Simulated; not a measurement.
Program: an electronic-structure code. Geometries: PBE0-D4/def2-TZVP. ΔE: electronic, gas phase. CCSD(T)/CBS is the MP2 limit (def2-TZVPP, def2-QZVPP) plus CCSD(T) − MP2 in def2-TZVPP, frozen cores. Functionals use def2-TZVPP. B3LYP here is the variant with VWN-RPA as its local correlation; programs differ in this. def2 core potentials past Kr. For Sn outer-core shells are correlated without core-valence functions, which leaves a few kJ/mol of doubt a bond. Each species was taken in one conformer, which may not be the lowest.

`C[O][SnH2][S]C` + `N=CC=O` → `C[O][SnH2][CH]=N` + `CSC=O`  (formal exchange of groups at the Sn–S bond)

```tsv
level	ΔE (kcal/mol)	difference from CCSD(T)/CBS
PBE-D4	8.4	-4.8
PBE0-D4	11.4	-1.8
B3LYP-D4	11.0	-2.2
ωB97M-V	12.5	-0.7
B2PLYP	11.4	-1.8
PBE	8.2	-5.0
r2SCAN	9.2	-4.0
PBE0	11.2	-2.0
B3LYP	10.8	-2.4
HF/def2-TZVPP	17.6	4.4
MP2/def2-TZVPP	12.4	-0.8
SCS-MP2/def2-TZVPP	13.2	0.0
CCSD/def2-TZVPP	13.6	0.4
HF/CBS(def2)	17.6	4.4
MP2/CBS(def2)	13.0	-0.2
CCSD/CBS(def2)	14.3	1.1
CCSD(T)/CBS	13.2	0
```

Largest T1 diagnostic among the species: 0.016.

In def2-TZVPP, CCSD(T) changes the Hartree–Fock value by −5.0 kcal/mol (the triples alone add −1.1 kcal/mol) and MP2 changes it by −5.2 kcal/mol. From PBE to PBE0 (25 % exact exchange), in def2-TZVPP and without D4, ΔE moves by +2.9 kcal/mol.

CCSD(T)/CBS has its own doubt, a few kJ/mol and more with outer-core shells, so smaller differences from it don't rank the levels.

Wall-clock times of runs on species here (7 to 13 atoms): PBE-D4/def2-TZVPP single point (4 runs), 1.5 to 7 s each on 2 to 4 threads, plus one NVIDIA H100 GPU for one of the runs; PBE0-D4/def2-TZVP vibrational analysis (3 runs), 49 s to 3.8 min each on 2 to 4 threads. They ran on various AMD EPYC and Arm Neoverse processors (where recorded). Some hosts and some GPUs were shared, and the program was a development build.
